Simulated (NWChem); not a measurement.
# BH4OCl; SMILES of its parts BCl.O

```xyz
7

B      0.8406    -0.4118     0.0000
H      1.4242    -0.6213    -1.0391
H      1.4242    -0.6213     1.0391
Cl    -0.1193     1.1624     0.0000
O     -0.3404    -1.5657     0.0000
H     -0.9036    -1.3916    -0.7711
H     -0.9036    -1.3916     0.7711
```
Atoms are numbered in this order, from 1.

Computed with NWChem. Pople sets run with spherical d functions. Geometry: optimised at PBE0/def2-SVP. Vzz is the largest principal value of the second derivative of the potential at the nucleus (NWChem prints the opposite sign); η is the asymmetry. Non-relativistic.

| level | Vzz B1 (a.u.) | η B1 | Vzz Cl4 (a.u.) | η Cl4 | Vzz O5 (a.u.) | η O5 |
|---|---|---|---|---|---|---|
| Hartree-Fock/def2-TZVP | -0.330 | 0.97 | 2.034 | 0.22 | -1.593 | 0.61 |
| Hartree-Fock/6-31G* | 0.322 | 0.97 | 1.807 | 0.22 | -1.538 | 0.62 |
| B3LYP/cc-pVTZ | -0.334 | 0.97 | ? | 0.28 | -1.534 | 0.54 |
| B3LYP/def2-TZVP | -0.329 | 0.98 | 2.085 | 0.28 | -1.536 | 0.56 |

### Question
What belongs in the gaps?

### Answer

- B3LYP/cc-pVTZ, Vzz Cl4 (a.u.): 1.955
